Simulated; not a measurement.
Reaction (formal hydrolysis of a B–N bond): `C[SiH2]B(N)Cl` + H₂O → `C[SiH2]B(O)Cl` + NH₃

Calculated with an electronic-structure code (gas phase, PBE0-D4/def2-TZVP geometries, no zero-point term in ΔE). CCSD(T)/CBS adds triple-zeta CCSD(T) − MP2 to the extrapolated MP2 energy (def2 sets, frozen cores). This one scheme is used for every species. DFT in def2-TZVPP. B3LYP here is the variant with VWN-RPA as its local correlation; programs differ in this. Each species was taken in one conformer, which may not be the lowest.

```csv
level,ΔE (kJ/mol)
r2SCAN-D4,-3.1
ωB97M-V,-1.5
B2PLYP,-2.6
B3LYP,-3.7
MP2/def2-TZVPP,1.3
CCSD/def2-TZVPP,-1.3
HF/def2-QZVPP,-5.8
MP2/def2-QZVPP,3.1
```

Task: What does CCSD(T)/CBS give? (Estimate.)

Result: Computed: +2.1 kJ/mol. The listed levels differ from it by -5.2, -3.6, -4.7, -5.8, -0.8, -3.4, -7.9, 1.0 kJ/mol.

Largest T1 diagnostic among the species: 0.013.

The D4 term adds +3.0 kJ/mol with B3LYP and +1.7 kJ/mol with PBE0; it sums over pairs of atoms, weighted by their polarisabilities, and B3LYP, whose exchange is more repulsive, gets the larger term. In def2-TZVPP, CCSD(T) changes the Hartree–Fock value by +4.5 kJ/mol (the triples alone add +0.1 kJ/mol) and MP2 changes it by +7.0 kJ/mol.

CCSD(T)/CBS has its own doubt, a few kJ/mol and more with outer-core shells, so smaller differences from it don't rank the levels.

Wall times of runs on species here (3 to 12 atoms): B97M-V/def2-TZVPP single point (3 runs), 0.55 to 6.5 s each; CCSD(T)/def2-TZVPP single point (4 runs), 0.3 s to 2 min each. They ran on 2 to 4 threads of various AMD EPYC, Arm Neoverse and Intel Xeon processors (where recorded). Some hosts were shared, so the times are rough. The program was a development build.
